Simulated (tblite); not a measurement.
C6H4ClNO2.
SMILES: `O=[N+]([O-])C1=CC=CC=C1Cl`

Calculated harmonic vibrations of the isolated species, GFN2-xTB (tblite), most abundant isotopes, no scaling. The method is semi-empirical: single wavenumbers can be off by several per cent or more.

Harmonic wavenumbers (cm⁻¹): 49.9, 111.1, 191.0, 199.9, 288.7, 342.3, 390.2, 451.2, 458.1, 563.6, 632.7, 655.0, 707.5, 735.0, 798.3, 826.2, 883.8, 920.9, 929.7, 1021.0, 1087.3, 1139.7, 1165.9, 1176.2, 1231.3, 1320.3, 1334.2, 1408.5, 1428.5, 1562.9, 1576.1, 1668.2, 3095.9, 3098.4, 3111.6, 3115.8.

A = 1537, B = 1258, C = 704.9 MHz; mass 156.993 u (most abundant isotopes); point group C1, symmetry number 1.

Task: Zero-point energy?

Result: ½Σν̃ = 19838 cm⁻¹ = 56.72 kcal/mol.

Task: Give the ideal-gas entropy at 200 K and 1 bar in the rigid-rotor, harmonic-oscillator model (classical rotation).

Result: Translation 39.10, rotation 28.66, vibration 12.81: S = 80.6 cal/(mol K).

Task: And Cp and H(200 K) − H(0)?

Result: Cp = 23.72 cal/(mol K), of which vibrations give 15.77 (their classical limit is 36 R = 71.5); H(200 K) − H(0) = 3.05 kcal/mol without the zero-point energy, 1.46 from vibrations.

Task: How do the functions run with temperature in this model?

Result: 
```json
{"T (K)": "150", "S (cal/(mol K))": "74.4", "Cp (cal/(mol K))": "19.3", "H − H(0) (kcal/mol)": "1.97", "G − H(0) (kcal/mol)": "-9.19", "ln q(vib)": "1.89"}
{"T (K)": "250", "S (cal/(mol K))": "86.3", "Cp (cal/(mol K))": "28.2", "H − H(0) (kcal/mol)": "4.34", "G − H(0) (kcal/mol)": "-17.24", "ln q(vib)": "3.72"}
{"T (K)": "298.15", "S (cal/(mol K))": "91.7", "Cp (cal/(mol K))": "32.5", "H − H(0) (kcal/mol)": "5.81", "G − H(0) (kcal/mol)": "-21.53", "ln q(vib)": "4.64"}
{"T (K)": "400", "S (cal/(mol K))": "102.4", "Cp (cal/(mol K))": "40.7", "H − H(0) (kcal/mol)": "9.54", "G − H(0) (kcal/mol)": "-31.42", "ln q(vib)": "6.66"}
{"T (K)": "600", "S (cal/(mol K))": "121.3", "Cp (cal/(mol K))": "52.5", "H − H(0) (kcal/mol)": "18.95", "G − H(0) (kcal/mol)": "-53.84", "ln q(vib)": "10.66"}
{"T (K)": "900", "S (cal/(mol K))": "144.7", "Cp (cal/(mol K))": "62.5", "H − H(0) (kcal/mol)": "36.36", "G − H(0) (kcal/mol)": "-93.88", "ln q(vib)": "16.38"}
```

q(vib) and H(0) count from the zero-point level.

Task: Which modes carry the vibrational entropy at 200 K?

Result: 49.9 cm⁻¹: 4.03; 111.1 cm⁻¹: 2.48; 191.0 cm⁻¹: 1.51; 199.9 cm⁻¹: 1.43; 288.7 cm⁻¹: 0.86; 342.3 cm⁻¹: 0.63 cal/(mol K); the other 30 give 1.87 together.

Task: Blend soft modes into free rotors: weight 1/[1 + (100 cm⁻¹/ν̃)⁴] for the oscillator and the rest for a rotor with moment μB/(μ + B), μ = h/(8π²ν), B = 10⁻⁴⁴ kg m². What vibrational entropy results?

Result: 11.99 cal/(mol K) in place of 12.81, which changes −T·S at 200 K by +0.16 kcal/mol.

Task: What must be added to the electronic energy to get the Gibbs energy at 200 K and 1 bar?

Result: ZPE + [H(200 K) − H(0)] − T·S = 56.72 + 3.05 − 16.11 = 43.66 kcal/mol.

Hindered rotation and anharmonicity are outside this model. The structure is chiral; the term R ln 2 for an equal mix with its mirror image is left out.

Conformer computed: `[O:1]=[N+:2]([O-:3])[c:4]1[cH:5][cH:6][cH:7][cH:8][c:9]1[Cl:10]`: O1–N2–C4–C5 154°.
